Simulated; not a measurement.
A set of 12 reactions (isomerisation), with CCSD(T)/CBS values in kJ/mol:

```csv
reaction,ΔE
`BB(C)[SiH2]F` → `B[SiH2]C(B)F`,238.5
`CSC=S` → `CC1SS1`,-17.1
`BSC=O` → `OB1CS1`,-143.7
`N=C1OC1N` → `C=NC(=N)O`,-78.7
`C[C@H]1[SiH2][Si@@H]1F` → `C=C[SiH2][SiH2]F`,-36.9
`FC[NH][AlH][SH]` → `C[S][Al]([NH2])[F]`,-255.1
`O=CC[SiH2]O` → `[SiH3]OC1CO1`,170.8
`BB(C)F` → `BCBF`,-41.6
`CC1(Cl)CB1F` → `BC(Cl)C(=C)F`,145.4
`CSC#N` → `SC1C=N1`,166.2
`B[SiH](C)Cl` → `C[SiH2]BCl`,-1.4
`[CH3][AlH][B](C)F` → `C[CH]([AlH2])BF`,-7.8
```

Gas-phase electronic energies from the program, PBE0-D4/def2-TZVP geometries. CCSD(T)/CBS is the MP2 limit (def2-TZVPP, def2-QZVPP) plus CCSD(T) − MP2 in def2-TZVPP, frozen cores. DFT in def2-TZVPP. B3LYP here is the variant with VWN-RPA as its local correlation; programs differ in this. Each species was taken in one conformer, which may not be the lowest. Close contacts that the SMILES don't draw, and that count in the energies: F···B 1.87 Å in `B[SiH2]C(B)F`; Cl···B 2.12 Å in `BC(Cl)C(=C)F`.

(1) Give the mean, mean absolute and largest difference (level minus CCSD(T)/CBS, kJ/mol) for: r2SCAN-D4, B3LYP-D4, ωB97X-V, ωB97M-V, B2PLYP, PBE, B3LYP, MP2/def2-TZVPP, SCS-MP2/def2-TZVPP, CCSD/def2-TZVPP, CCSD(T)/def2-TZVPP, HF/def2-QZVPP, MP2/def2-QZVPP, MP2/CBS(def2). (Best estimate.)

The largest T1 diagnostic in the set is 0.018, for `BSC=O` (customary mark 0.02).

CCSD(T)/CBS is a level of theory with its own doubt, and the functionals carry their triple-zeta basis error, so these figures describe this set and don't rank the functionals.

Answers

(1) The calculation gave: 
```json
{"level": "r2SCAN-D4", "mean": "3.7", "mean absolute": "7.0", "largest": "20.8"}
{"level": "B3LYP-D4", "mean": "3.9", "mean absolute": "6.9", "largest": "18.3"}
{"level": "ωB97X-V", "mean": "1.2", "mean absolute": "7.6", "largest": "17.6"}
{"level": "ωB97M-V", "mean": "0.2", "mean absolute": "4.6", "largest": "-13.2"}
{"level": "B2PLYP", "mean": "3.7", "mean absolute": "5.3", "largest": "13.1"}
{"level": "PBE", "mean": "4.6", "mean absolute": "13.3", "largest": "30.9"}
{"level": "B3LYP", "mean": "4.9", "mean absolute": "8.3", "largest": "20.7"}
{"level": "MP2/def2-TZVPP", "mean": "0.4", "mean absolute": "6.1", "largest": "12.5"}
{"level": "SCS-MP2/def2-TZVPP", "mean": "0.6", "mean absolute": "3.7", "largest": "11.5"}
{"level": "CCSD/def2-TZVPP", "mean": "0.6", "mean absolute": "3.4", "largest": "9.4"}
{"level": "CCSD(T)/def2-TZVPP", "mean": "0.1", "mean absolute": "3.6", "largest": "9.9"}
{"level": "HF/def2-QZVPP", "mean": "3.8", "mean absolute": "16.0", "largest": "-38.6"}
{"level": "MP2/def2-QZVPP", "mean": "0.3", "mean absolute": "7.5", "largest": "13.2"}
{"level": "MP2/CBS(def2)", "mean": "0.3", "mean absolute": "8.6", "largest": "-13.8"}
```

Wall-clock times of runs on species here (7 to 12 atoms): PBE0-D4/def2-TZVPP single point (24 runs), 2 to 4.1 s each; r2SCAN-D4/def2-TZVPP single point (24 runs), 3 to 6.5 s each; B97M-V/def2-TZVPP single point (14 runs), 4.4 to 13 s each; wB97M-V/def2-TZVPP single point (24 runs), 7 to 16 s each; PBE0-D4/def2-TZVP relaxation (24 runs), 17 s to 3.7 min each; CCSD(T)/def2-TZVPP single point (24 runs), 34 s to 4.4 min each. They ran on 2 to 4 threads of various AMD EPYC, Arm Neoverse and Intel Xeon processors (where recorded). Some hosts were shared, so the times are rough. The program was a development build.
